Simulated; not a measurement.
Mulliken charges of `[CH3][Ge]([OH])([OH])[Cl]` from PBE/def2-TZVPP (PBE0-D4/def2-TZVP geometry).

| atom | x (Å) | y (Å) | z (Å) | charge (e) |
| --- | --- | --- | --- | --- |
| C1 | -1.455 | -0.415 | 0.201 | -0.340 |
| Ge2 | 0.394 | 0.082 | 0.065 | 0.684 |
| O3 | 1.314 | -1.346 | -0.387 | -0.376 |
| O4 | 0.714 | 1.351 | -1.123 | -0.383 |
| Cl5 | 1.146 | 0.864 | 1.938 | -0.323 |
| H6 | -1.554 | -1.257 | 0.886 | 0.125 |
| H7 | -2.038 | 0.427 | 0.570 | 0.119 |
| H8 | -1.816 | -0.706 | -0.786 | 0.124 |
| H9 | 2.217 | -1.142 | -0.645 | 0.184 |
| H10 | 1.077 | 2.142 | -0.718 | 0.187 |

Problem. By hand: the dipole of these point charges (1 e Å = 4.8032 D).

Solution. Σ q r = (-0.426, -0.097, -0.246) e Å, of length 0.501 e Å = 2.41 D.

Problem. How does the dipole of the full density compare? (Estimate.)

Solution. The program gave: (-0.129, 0.097, -0.078) e Å, 0.86 D; the point charges give 2.80 times that, at 44° from its direction.

Point charges leave out the atoms' own dipoles, such as those of lone pairs, and Mulliken's split depends on the basis, so the two needn't agree.

Wall times of runs on this molecule (10 atoms): PBE0-D4/def2-TZVPP single point, 5 s on 2 threads; PBE0-D4/def2-TZVP relaxation, 24 s on one NVIDIA H100 GPU, with 2 threads. The processor was AMD EPYC 7R13. The hosts and some GPUs were shared, and the program was a development build.
